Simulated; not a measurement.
Reaction (ligand exchange at the Si–F bond): `C[SiH](F)[SiH2]F` + NH₃ → `C[SiH](F)[SiH2]N` + H–F

Program: an electronic-structure code. Geometries: PBE0-D4/def2-TZVP. ΔE: electronic, gas phase. CBS: MP2 limit from def2 TZ/QZ plus the TZ coupled-cluster correction, frozen cores. This one scheme is used for every species. DFT in def2-TZVPP. B3LYP here is the variant with VWN-RPA as its local correlation; programs differ in this. HSE06 is defined as in plane-wave codes. Each species was taken in one conformer, which may not be the lowest.

```tsv
level	ΔE (kJ/mol)	difference from CCSD(T)/CBS
LDA (SPW92)	73.7	-7.0
revPBE-D4	74.7	-6.0
BLYP-D4	85.5	4.8
r2SCAN-D4	85.8	5.1
B97M-V	91.0	10.3
PBE0-D4	77.3	-3.4
B3LYP-D4	85.0	4.3
r2SCAN0-D4	82.9	2.2
HSE06-D4	77.1	-3.6
BHLYP-D4	86.9	6.2
CAM-B3LYP-D4	87.3	6.6
ωB97X-V	85.0	4.3
ωB97M-V	83.6	2.9
B2PLYP	88.2	7.5
PBE-QIDH	79.5	-1.2
PBE	82.7	2.0
revPBE	85.4	4.7
BLYP	94.5	13.8
r2SCAN	87.0	6.3
PBE0	81.2	0.5
B3LYP	91.9	11.2
r2SCAN0	84.4	3.7
HSE06	80.8	0.1
BHLYP	92.5	11.8
CAM-B3LYP	91.3	10.6
LC-ωPBE	82.7	2.0
RPA@PBE/def2-TZVPP	83.3	2.6
HF/def2-SVP	88.4	7.7
MP2/def2-SVP	78.2	-2.5
CCSD/def2-SVP	80.9	0.2
CCSD(T)/def2-SVP	79.8	-0.9
HF/def2-TZVPP	97.5	16.8
MP2/def2-TZVPP	78.6	-2.1
SCS-MP2/def2-TZVPP	84.0	3.3
CCSD/def2-TZVPP	83.1	2.4
CCSD(T)/def2-TZVPP	80.9	0.2
HF/def2-QZVPP	99.1	18.4
MP2/def2-QZVPP	79.0	-1.7
HF/CBS(def2)	99.3	18.6
CCSD/CBS(def2)	82.8	2.1
CCSD(T)/CBS	80.7	0
```

Largest T1 diagnostic among the species: 0.012.

The D4 term adds −6.9 kJ/mol with B3LYP and −3.8 kJ/mol with PBE0; it sums over pairs of atoms, weighted by their polarisabilities, and B3LYP, whose exchange is more repulsive, gets the larger term. In def2-TZVPP, CCSD(T) changes the Hartree–Fock value by −16.6 kJ/mol (the triples alone add −2.1 kJ/mol) and MP2 changes it by −18.9 kJ/mol. Leaving LDA and LC-ωPBE aside and taking each functional with its dispersion term where it has one, the values spread over 16.2 kJ/mol, from revPBE-D4 to B97M-V. LDA lies −8.9 kJ/mol from PBE without D4.

CCSD(T)/CBS has its own doubt, a few kJ/mol and more with outer-core shells, so smaller differences from it don't rank the levels.

Wall times of runs on species here (2 to 13 atoms): BLYP-D4/def2-TZVPP single point (4 runs), 0.15 to 2.6 s each; LC-wPBE/def2-TZVPP single point (2 runs), 0.75 to 3 s each; CCSD(T)/def2-SVP single point (4 runs), 0.15 to 6.5 s each; wB97X-V/def2-TZVPP single point (4 runs), 0.4 to 9.5 s each; wB97M-V/def2-TZVPP single point (4 runs), 0.55 to 14 s each; CCSD(T)/def2-TZVPP single point (4 runs), 0.25 s to 4.4 min each. They ran on 2 to 4 threads of AMD EPYC 7R13 or Arm Neoverse V1 (where recorded). Some hosts were shared with other jobs. The program was a development build.
